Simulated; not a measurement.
`N[SiH2]C[SeH]` + `[F][GaH2]` → `[F][GaH][SeH]` + `C[SiH2]N`  (formal exchange of groups at the Se–C bond)

Gas-phase electronic energies from the program, PBE0-D4/def2-TZVP geometries. CBS: MP2 limit from def2 TZ/QZ plus the TZ coupled-cluster correction, frozen cores. DFT in def2-TZVPP. B3LYP here is the variant with VWN-RPA as its local correlation; programs differ in this. For Ga, Se outer-core shells are correlated without core-valence functions, which leaves a few kJ/mol of doubt a bond. Scalar relativity is left out up to krypton. Each species was taken in one conformer, which may not be the lowest.

```tsv
level	ΔE (kcal/mol)	difference from CCSD(T)/CBS
PBE-D4	-35.7	0.6
r2SCAN-D4	-37.4	-1.1
PBE0-D4	-36.5	-0.2
ωB97X-V	-35.5	0.8
PBE	-36.8	-0.5
r2SCAN	-37.7	-1.4
B3LYP	-37.8	-1.5
HF/def2-TZVPP	-39.1	-2.8
SCS-MP2/def2-TZVPP	-35.5	0.8
CCSD/def2-TZVPP	-36.1	0.2
CCSD(T)/def2-TZVPP	-35.7	0.6
HF/def2-QZVPP	-38.8	-2.5
MP2/def2-QZVPP	-36.2	0.1
SCS-MP2/def2-QZVPP	-35.7	0.6
MP2/CBS(def2)	-36.6	-0.3
CCSD/CBS(def2)	-36.8	-0.5
CCSD(T)/CBS	-36.3	0
```

Largest T1 diagnostic among the species: 0.014.

The D4 term adds +1.8 kcal/mol with B3LYP and +0.9 kcal/mol with PBE0; it sums over pairs of atoms, weighted by their polarisabilities, and B3LYP, whose exchange is more repulsive, gets the larger term. In def2-TZVPP, CCSD(T) changes the Hartree–Fock value by +3.4 kcal/mol (the triples alone add +0.5 kcal/mol) and MP2 changes it by +3.1 kcal/mol.

CCSD(T)/CBS has its own doubt, a few kJ/mol and more with outer-core shells, so smaller differences from it don't rank the levels.

Wall times of runs on species here (4 to 11 atoms): PBE-D4/def2-TZVPP single point (4 runs), 1.4 to 2.9 s each on 2 to 4 threads; wB97X-V/def2-TZVPP single point (4 runs), 3.3 to 9.5 s each on 2 to 4 threads; PBE0-D4/def2-TZVP relaxation (4 runs), 9.5 to 33 s each on 2 to 4 threads; PBE0-D4/def2-TZVP vibrational analysis (3 runs), 27 to 96 s each on 2 threads. The processor was Arm Neoverse V1 (where recorded). Some hosts were shared, so the times are rough. The program was a development build.
